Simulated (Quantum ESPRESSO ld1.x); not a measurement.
All-electron atom: the curium ion Cm3+ in [Rn] 5f5 7s2 (not the ground configuration). Method: scalar-relativistic Kohn-Sham, relativistic LDA (MacDonald-Vosko exchange, VWN5 correlation), spin-unpolarised, spherical densities, point nucleus; computed with ld1.x of Quantum ESPRESSO 7.5.

Normalised radial functions P(r) = r R(r), r in bohr:

r,5d,5f
0.0005228,0.0000,0.0000
0.0007142,0.0000,0.0000
0.0009679,0.0000,0.0000
0.001322,0.0001,0.0000
0.001807,0.0002,0.0000
0.002448,0.0004,0.0000
0.003345,0.0008,0.0000
0.00457,0.0018,0.0000
0.006193,0.0040,0.0000
0.00846,0.0089,0.0001
0.01156,0.0193,0.0003
0.01566,0.0401,0.0009
0.0214,0.0814,0.0026
0.02924,0.1553,0.0075
0.03962,0.2677,0.0197
0.05413,0.4125,0.0492
0.07395,0.5219,0.1119
0.1002,0.4674,0.2210
0.1369,0.1234,0.3776
0.1871,-0.4264,0.5157
0.2535,-0.7453,0.5038
0.3463,-0.3861,0.2200
0.4731,0.5413,-0.3029
0.6412,1.2397,-0.8049
0.876,1.1876,-1.0286
1.197,0.6493,-0.8934
1.622,0.2149,-0.5789
2.216,0.0376,-0.2728
3.027,0.0030,-0.0889
4.103,0.0001,-0.0185
5.605,0.0000,-0.0018
7.657,0.0000,-0.0001

5d: eigenvalue -160.32 eV, 2 radial nodes at r = 0.148, 0.399 bohr, <r> = 0.799 bohr, 90 % of the charge inside 1.16 bohr. 5f: eigenvalue -43.852 eV, 1 radial node at r = 0.399 bohr, <r> = 1.11 bohr, 90 % of the charge inside 1.73 bohr.

The run behind this needed 1.8 s (wall time) on one thread (processor not recorded).
